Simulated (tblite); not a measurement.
C4H2FN2 (doublet state).
SMILES: `Fc1nc[c]cn1`

Computed values, GFN2-xTB/tblite, gas phase, harmonic and unscaled. The method is semi-empirical: single wavenumbers can be off by several per cent or more. Open shells enter through the occupations alone, without spin polarisation, and single modes of such species can be off by tens of per cent.

Harmonic wavenumbers (cm⁻¹): 208.8, 324.8, 392.4, 449.6, 538.3, 544.4, 717.9, 828.2, 835.1, 909.0, 1013.2, 1104.9, 1185.5, 1217.4, 1262.1, 1363.8, 1383.0, 1477.5, 1572.5, 3077.6, 3079.6.

A = 6103, B = 3028, C = 2024 MHz; mass 97.020 u (most abundant isotopes); point group C2v, symmetry number 2; spin multiplicity 2.

Q: Zero-point energy?

A: ½Σν̃ = 11743 cm⁻¹ = 33.57 kcal/mol.

Q: What is S at 400 K and 1 bar for an ideal gas of classical rigid rotors and harmonic oscillators?

A: Translation 41.11, rotation 26.05, vibration 11.85, spin (R ln 2) 1.38: S = 80.4 cal/(mol K).

Q: And Cp and H(400 K) − H(0)?

A: Cp = 25.88 cal/(mol K), of which vibrations give 17.93 (their classical limit is 21 R = 41.7); H(400 K) − H(0) = 6.21 kcal/mol without the zero-point energy, 3.03 from vibrations.

Q: What must be added to the electronic energy to get the Gibbs energy at 400 K and 1 bar?

A: ZPE + [H(400 K) − H(0)] − T·S = 33.57 + 6.21 − 32.16 = 7.62 kcal/mol.

Q: Which modes carry the vibrational entropy at 400 K?

A: 208.8 cm⁻¹: 2.60; 324.8 cm⁻¹: 1.79; 392.4 cm⁻¹: 1.46; 449.6 cm⁻¹: 1.24; 538.3 cm⁻¹: 0.96; 544.4 cm⁻¹: 0.94 cal/(mol K); the other 15 give 2.86 together.

Q: How do the functions run with temperature in this model?

A: 
| T (K) | S (cal/(mol K)) | Cp (cal/(mol K)) | H − H(0) (kcal/mol) | G − H(0) (kcal/mol) | ln q(vib) |
| --- | --- | --- | --- | --- | --- |
| 50 | 52.1 | 8.1 | 0.40 | -2.20 | 0.00 |
| 100 | 58.1 | 9.8 | 0.84 | -4.97 | 0.07 |
| 298.15 | 73.6 | 20.6 | 3.84 | -18.10 | 1.23 |
| 373.15 | 78.6 | 24.6 | 5.53 | -23.81 | 1.89 |
| 500 | 86.6 | 30.1 | 9.02 | -34.30 | 3.13 |
| 750 | 100.3 | 37.1 | 17.51 | -57.72 | 5.72 |
| 1000 | 111.6 | 41.1 | 27.33 | -84.26 | 8.24 |

q(vib) and H(0) count from the zero-point level.

Hindered rotation and anharmonicity are outside this model.

Cost: the GFN2-xTB harmonic vibrations run behind this (9 atoms in its input) took 0.16 s of wall time on one thread of Arm Neoverse V1. The host was shared, so the time is rough.
